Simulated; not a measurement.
Results of a calculation; reference values are marked as such.
Numerical settings for the thorium ion Th3+, [Rn] 5f1. Code: a radial shooting solver on a logarithmic mesh with Libxc functionals. Model: Dirac Kohn-Sham, PBE, spin-unpolarised, spherical densities, finite nucleus; open shells fill j = l - 1/2 first; Fermi nuclear charge, rms radius 5.7848 fm. The defaults (mesh step 0.008 in ln r, mesh end at 40 bohr or more with all orbitals vanishing there, Anderson mixing 0.5 over 9 steps, residual threshold near 1e-9 with the energy settled to 1e-9 hartree or 1e-11 of itself, here a cap of 52 iterations) give E = -26520.813 hartree and 5f5/2 at -22.824 eV in 15 iterations. Run on one thread of a shared host, so times are rough (Arm Neoverse V1): 0.2 s of CPU time, 0.2 s wall, 15 iterations on 2259 mesh points. Changes against that run (0 stands for a change within the tolerance of the run):

setting                    iterations         converged  E (mhartree)  e(5f5/2) (meV)  CPU (s)
mesh step in ln r 0.003            16               yes             0               0     0.53
mesh step in ln r 0.2               4                no      diverged               -     0.01
mesh step in ln r 0.05             15               yes        +0.416          -0.056     0.05
mesh end (bohr) 2                  14  level above zero     +1.48e+04       +5.13e+04     0.14
mesh end (bohr) 1                  14  level above zero     +3.91e+05       +5.32e+05     0.14
residual threshold 1e-16           52                no             0               0     0.36
residual threshold 0.001            9               yes             0            +5.2     0.15
mixing 0.01                        21               yes             0               0     0.27
linear mixing, mixing 0.5          30               yes             0               0     0.31
linear mixing, mixing 0.2          52                no             0         -0.0595     0.52
mixing history 20                  17               yes             0               0     0.22
iteration cap 3                     3                no         +75.8            +478     0.06

Settled on a wrong energy, with an occupied level pushed above zero by the early mesh end: mesh end (bohr) 2 (+14.8 hartree); mesh end (bohr) 1 (+391 hartree). Apart from these: no run marked as converged misses the energy by more than 1 mhartree. A mesh that ends early acts as a hard wall.
